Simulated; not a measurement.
The gradient vanishes at this geometry of CH7Si2.

```xyz
10

Si     1.6005     0.0040     0.4284
C      0.0519    -0.6016    -0.3898
Si    -1.6087     0.2140    -0.2846
H      2.7607    -0.8974     0.1495
H      1.9349     1.3860    -0.0505
H      1.4026     0.0946     1.9128
H      0.1145    -1.5186    -0.9877
H     -2.1077     0.5795    -1.6514
H     -1.5315     1.4539     0.5479
H     -2.6172    -0.7144     0.3255
```
Charge 0, spin multiplicity 2.

Question: A frequency calculation with PBE/def2-TZVP, unrestricted follows. What does it show?

Answer: First-order saddle, 55i cm⁻¹. Harmonic wavenumbers (cm⁻¹): 55i, 68, 152, 396, 519, 546 (the lowest ones). The lowest imaginary mode moves mainly H4, H5, H6, H7. Stepping along it and relaxing lowers the energy by 1.05 kJ/mol: the bonds are kept (that point against this one: another conformation, H–Si–C–Si torsions 0/1/120/121/122° against 1/58/59/120/121/179°), and the point group is then C2v (minimum). At the final point <S²> = 0.75.
